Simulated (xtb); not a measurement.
xtb input (GFN-FF):

```bash
xtb mol.xyz --gfnff --opt tight --chrg 0 --uhf 1
```
mol.xyz:
```
2

C     -0.00000000    -0.00000000    -0.76527862
F      0.00000000     0.00000000     0.51018575
```

Output:

```
-----------------------------------------------------------
     |                   =====================                   |
     |                           x T B                           |
     |                   =====================                   |
     |                         S. Grimme                         |
     |          Mulliken Center for Theoretical Chemistry        |
     |                    University of Bonn                     |
      -----------------------------------------------------------

   xtb is free software: you can redistribute it and/or modify it under
   the terms of the GNU Lesser General Public License as published by
   the Free Software Foundation, either version 3 of the License, or
   (at your option) any later version.

   xtb is distributed in the hope that it will be useful,
   but WITHOUT ANY WARRANTY; without even the implied warranty of
   MERCHANTABILITY or FITNESS FOR A PARTICULAR PURPOSE.  See the
   GNU Lesser General Public License for more details.

   Cite this work as:
   * C. Bannwarth, E. Caldeweyher, S. Ehlert, A. Hansen, P. Pracht,
     J. Seibert, S. Spicher, S. Grimme, WIREs Comput. Mol. Sci., 2020, 11,
     e01493. DOI: 10.1002/wcms.1493

   for GFN2-xTB:
   * C. Bannwarth, S. Ehlert and S. Grimme., J. Chem. Theory Comput., 2019,
     15, 1652-1671. DOI: 10.1021/acs.jctc.8b01176
   for GFN1-xTB:
   * S. Grimme, C. Bannwarth, P. Shushkov, J. Chem. Theory Comput., 2017,
     13, 1989-2009. DOI: 10.1021/acs.jctc.7b00118
   for GFN0-xTB:
   * P. Pracht, E. Caldeweyher, S. Ehlert, S. Grimme, ChemRxiv, 2019, preprint.
     DOI: 10.26434/chemrxiv.8326202.v1
   for GFN-FF:
   * S. Spicher and S. Grimme, Angew. Chem. Int. Ed., 2020, 59, 15665-15673.
     DOI: 10.1002/anie.202004239

   for ALPB and GBSA implicit solvation:
   * S. Ehlert, M. Stahn, S. Spicher, S. Grimme, J. Chem. Theory Comput.,
     2021, 17, 4250-4261. DOI: 10.1021/acs.jctc.1c00471

   for ddCOSMO and CPCM-X implicit solvation:
   * M. Stahn, S. Ehlert, S. Grimme, J. Phys. Chem. A,
     2023, XX, XXXX-XXXX. DOI: 10.1021/acs.jpca.3c04382

   for DFT-D4:
   * E. Caldeweyher, C. Bannwarth and S. Grimme, J. Chem. Phys., 2017,
     147, 034112. DOI: 10.1063/1.4993215
   * E. Caldeweyher, S. Ehlert, A. Hansen, H. Neugebauer, S. Spicher,
     C. Bannwarth and S. Grimme, J. Chem. Phys., 2019, 150, 154122.
     DOI: 10.1063/1.5090222
   * E. Caldeweyher, J.-M. Mewes, S. Ehlert and S. Grimme, Phys. Chem. Chem. Phys.
     2020, 22, 8499-8512. DOI: 10.1039/D0CP00502A

   for sTDA-xTB:
   * S. Grimme and C. Bannwarth, J. Chem. Phys., 2016, 145, 054103.
     DOI: 10.1063/1.4959605

   in the mass-spec context:
   * V. Asgeirsson, C. Bauer and S. Grimme, Chem. Sci., 2017, 8, 4879.
[...]

........................................................................
.............................. CYCLE    4 ..............................
........................................................................
     iter. time                 ...        0 min,  0.000 sec
 * total energy  :    -0.1689270 Eh     change       -0.2230325E-05 Eh
   gradient norm :     0.0000996 Eh/α   predicted    -0.2342697E-05 (   5.04%)
   displ. norm   :     0.0001444 α      lambda       -0.7281410E-08
   maximum displ.:     0.0001444 α      in ANC's #1, #1, #1, ...

........................................................................
.............................. CYCLE    5 ..............................
........................................................................
     iter. time                 ...        0 min,  0.000 sec
 * total energy  :    -0.1689270 Eh     change       -0.3645935E-08 Eh
   gradient norm :     0.0000491 Eh/α   predicted    -0.4794868E-08 (  31.51%)
   displ. norm   :     0.0000477 α      lambda        0.1117469E-08
   maximum displ.:     0.0000477 α      in ANC's #1, #1, #1, ...

   *** GEOMETRY OPTIMIZATION CONVERGED AFTER 5 ITERATIONS ***

------------------------------------------------------------------------
 total energy gain   :        -0.0009294 Eh       -0.5832 kcal/mol
 total RMSD          :         0.0310464 a0        0.0164 Å
 total power (kW/mol):        -0.4880083 (step)-4357.9024 (real)
------------------------------------------------------------------------

 ANCopt (total)                0 d,  0 h,  0 min,  0.001 sec
 optimizer setup                ...        0 min,  0.000 sec ( 13.318%)
 model hessian                  ...        0 min,  0.000 sec (  4.453%)
 ANC generation                 ...        0 min,  0.000 sec ( 11.442%)
 coordinate transformation      ...        0 min,  0.000 sec (  3.209%)
 single point calculation       ...        0 min,  0.000 sec ( 13.504%)
 optimization log               ...        0 min,  0.000 sec ( 11.936%)
 hessian update                 ...        0 min,  0.000 sec (  1.472%)
 rational function              ...        0 min,  0.000 sec ( 17.590%)

================
 final structure:
================
2
 xtb: 6.7.1 (edcfbbe)
C           -0.00000000000000        0.00000000000000       -0.74884955848247
F            0.00000000000000        0.00000000000000        0.49375668848247
Note: The following floating-point exceptions are signalling: IEEE_DIVIDE_BY_ZERO IEEE_UNDERFLOW_FLAG IEEE_DENORMAL
normal termination of xtb

 Bond Distances (Angstroems)
 ---------------------------
C1-F2=1.2426         F2-C1=1.2426
 F  C  Rav=1.2426 sigma=0.0000  Rmin=1.2426  Rmax=1.2426     1

 selected bond angles (degree)
 --------------------

 selected dihedral angles (degree)
 ---------------------------------

           -------------------------------------------------
          |                Final Singlepoint                |
           -------------------------------------------------
         :::::::::::::::::::::::::::::::::::::::::::::::::::::
         ::                     SUMMARY                     ::
         :::::::::::::::::::::::::::::::::::::::::::::::::::::
         :: total energy              -0.168927032050 Eh    ::
         :: gradient norm              0.000049119123 Eh/a0 ::
         ::.................................................::
         :: bond energy               -0.168605923586 Eh    ::
         :: angle energy               0.000000000000 Eh    ::
         :: torsion energy             0.000000000000 Eh    ::
         :: repulsion energy           0.010802854945 Eh    ::
         :: electrostat energy        -0.010984159830 Eh    ::
         :: dispersion energy         -0.000139803579 Eh    ::
         :: HB energy                  0.000000000000 Eh    ::
         :: XB energy                  0.000000000000 Eh    ::
         :: bonded atm energy          0.000000000000 Eh    ::
         :: external energy            0.000000000000 Eh    ::
         :: add. restraining           0.000000000000 Eh    ::
         :: total charge               0.000000000000 e     ::
         :::::::::::::::::::::::::::::::::::::::::::::::::::::

           -------------------------------------------------
          |                Property Printout                |
           -------------------------------------------------

molecular dipole:
                 x           y           z       tot (Debye)
 q only:       -0.000       0.000      -0.456       1.158
           -------------------------------------------------
          |                Geometry Summary                 |
           -------------------------------------------------

      molecular mass/u    :       31.0091391
   center of mass at/Å    :       -0.0000000       0.0000000       0.0124594
  moments of inertia/u·Å² :        0.0000000E+00   0.1136225E+02   0.1136225E+02
rotational constants/cm⁻¹ :             Infinity   0.1483653E+01   0.1483653E+01

optimized geometry written to: xtbopt.xyz

           -------------------------------------------------
          | TOTAL ENERGY               -0.168927032050 Eh   |
          | GRADIENT NORM               0.000049119123 Eh/α |
           -------------------------------------------------
########################################################################
[WARNING] Runtime exception occurred
-1- gfnff_setup: Could not read topology file.
########################################################################

------------------------------------------------------------------------
------------------------------------------------------------------------
 total:
 SCF:
 ANC optimizer:
```
